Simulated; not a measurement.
Input (CCSD(T)/cc-pVQZ):

Input:
```yaml
crystal:
  periodic: [false, false, false]
  atoms:
    - {symbol: N, position_ang: [-0.00000000, -0.00000000, -0.13532734]}
    - {symbol: H, position_ang: [0.00000000, 0.00000000, 0.94729136]}
basis:
  gaussian:
    orbitals: cc-pVQZ
total_charge: 1
magnetization: {spin_polarized: true, initial_magnetization: 1}
correlation: {method: ccsd_t, electrons: outside_noble_gas}
```

Output:

```
Functional definition: HF
integrals: 0.11 GiB planned
503 factors; integrals over basis functions are off by at most 9.0e-4 eV
mean field: 0.12 GiB planned
mean field evaluation 1: about -1483.0053 eV, gradient 9.7e0 eV
mean field evaluation 2: about -1483.0055 eV, gradient 9.7e0 eV
mean field evaluation 4: about -1483.3623 eV, gradient 6.2e-1 eV
mean field evaluation 8: about -1483.3652 eV, gradient 4.2e-4 eV
mean field evaluation 16: about -1483.6035 eV, gradient 4.3e-2 eV
mean field evaluation 32: about -1483.3652 eV, gradient 2.2e-5 eV
mean field evaluation 64: about -1483.6008 eV, gradient 2.4e-1 eV
mean field evaluation 96: about -1483.3652 eV, gradient 1.1e-2 eV
mean field evaluation 128: about -1483.6036 eV, gradient 2.8e-3 eV
mean field evaluation 160: about -1481.9214 eV, gradient 3.8e0 eV
mean field evaluation 192: about -1483.3670 eV, gradient 6.2e-1 eV
mean field evaluation 224: about -1482.1539 eV, gradient 8.7e-2 eV
mean field evaluation 256: about -1482.1015 eV, gradient 1.7e0 eV
mean field evaluation 288: about -1482.1348 eV, gradient 3.2e-6 eV
mean field evaluation 320: about -1482.1348 eV, gradient 1.6e-4 eV
mean field evaluation 352: about -1483.2460 eV, gradient 1.4e0 eV
mean field -1483.60357361 eV, -54.5214257074 hartree, gradient 1.7e-6 eV, S^2 1.247680; 10 other end points of the search recorded, 0 dependent functions left out
determinant -1483.60357361 eV, -54.5214257074 hartree, with singles and doubles -1487.29485215 eV, -54.6570776917 hartree
determinant -1482.15426759 eV, -54.4681646939 hartree, with singles and doubles -1486.11477493 eV, -54.6137106541 hartree
determinant -1482.13483937 eV, -54.4674507198 hartree, with singles and doubles -1486.22186932 eV, -54.6176463003 hartree
determinant -1483.36516022 eV, -54.5126641771 hartree, with singles and doubles -1487.42140709 eV, -54.6617284999 hartree
1 core orbitals not correlated
reference -1483.60357361 eV, -54.5214257074 hartree; 3, 2 occupied and 81, 82 virtual orbitals, 503 factors
second order -2.93926202 eV of doubles, -0.00000000 eV of singles
coupled cluster: 0.30 GiB planned
cycle   1  -3.61076717 eV  change   -5.0e-1 eV  update   1.9e-2
cycle   2  -3.62333017 eV  change   -1.3e-2 eV  update   7.9e-3
cycle   3  -3.63101153 eV  change   -7.7e-3 eV  update   6.0e-3
cycle   4  -3.63902803 eV  change   -8.0e-3 eV  update   5.3e-3
cycle   5  -3.65365812 eV  change   -1.5e-2 eV  update   4.7e-3
cycle   6  -3.67055425 eV  change   -1.7e-2 eV  update   3.7e-3
cycle   7  -3.67549916 eV  change   -4.9e-3 eV  update   2.8e-3
cycle   8  -3.68038121 eV  change   -4.9e-3 eV  update   2.4e-3
cycle   9  -3.68516773 eV  change   -4.8e-3 eV  update   1.5e-3
cycle  10  -3.68660732 eV  change   -1.4e-3 eV  update   5.6e-4
cycle  11  -3.68649742 eV  change    1.1e-4 eV  update   2.0e-4
cycle  12  -3.68654845 eV  change   -5.1e-5 eV  update   7.0e-5
cycle  13  -3.68656889 eV  change   -2.0e-5 eV  update   4.3e-5
cycle  14  -3.68655502 eV  change    1.4e-5 eV  update   2.1e-5
cycle  15  -3.68654783 eV  change    7.2e-6 eV  update   9.6e-6
cycle  16  -3.68654509 eV  change    2.7e-6 eV  update   6.8e-6
cycle  17  -3.68654586 eV  change   -7.7e-7 eV  update   4.4e-6
cycle  18  -3.68654252 eV  change    3.3e-6 eV  update   2.2e-6
cycle  19  -3.68654141 eV  change    1.1e-6 eV  update   8.3e-7
coupled cluster: 0.30 GiB planned
perturbative correction -0.09858697 eV, -0.0036230043 hartree
Total energy: -1487.38870199 eV, -54.6605266097 hartree
```

The determinant is spin-contaminated: <S^2> is 1.25 against 0.75 for a pure state. It is the lowest unrestricted Hartree–Fock solution found for NH+, but a poor reference for coupled cluster: the T1 diagnostic is 0.11. The nearly pure doublet determinant (-54.5127 hartree, <S^2> 0.76, a saddle point of the mean field) gives an estimated -54.6617 hartree with singles and doubles alone, already below the CCSD(T) total of -54.6605 hartree. That total therefore belongs to this broken-symmetry reference and lies too high for the doublet ground state.
